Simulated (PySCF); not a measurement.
## Highest orbital energy against ionisation energy along group 16

Calculated with PySCF 2.14, no spin-orbit coupling. Each cell gives −ε(HOMO) / ΔSCF in eV; NIST values include spin-orbit coupling, (s) semi-empirical, (t) theoretical.

| species | UHF | LDA | PBE | PBE0 | r2SCAN | NIST (lowest levels) |
| --- | --- | --- | --- | --- | --- | --- |
| O²⁺ (aug-cc-pCVTZ-DK, spin-free X2C) | 55.754 / 54.578 | 44.958 / 55.390 | 45.044 / 55.242 | 47.875 / 55.277 | 46.101 / 55.578 | 54.936 (s) |
| S²⁺ (aug-cc-pCVTZ-DK, spin-free X2C) | 34.716 / 34.149 | 28.848 / 34.868 | 28.947 / 34.825 | 30.573 / 34.867 | 29.476 / 35.022 | 34.86 ± 0.04 (s) |
| Te²⁺ (aug-cc-pwCVTZ-DK3, spin-free X2C) | 27.352 / 26.957 | 23.076 / 27.719 | 22.984 / 27.485 | 24.271 / 27.554 | 23.415 / 27.680 | 27.84 ± 0.04 |
| Po²⁺ (aug-cc-pwCVTZ-DK3, spin-free X2C) | 25.997 / 25.628 | 21.982 / 26.402 | 21.847 / 26.137 | 23.078 / 26.206 | 22.259 / 26.295 | 27.3 ± 0.7 (s) |

Q: How far is −ε(HOMO) from ΔSCF on average for each method, and why?

A: UHF 0.63 eV; LDA -6.38 eV; PBE -6.22 eV; PBE0 -4.53 eV; r2SCAN -5.83 eV. Hartree-Fock orbital energies lack relaxation and so exceed the ΔSCF value; semilocal functionals have convex E(N) from self-interaction, so their HOMO lies far too high; exact exchange moves hybrids part of the way back.
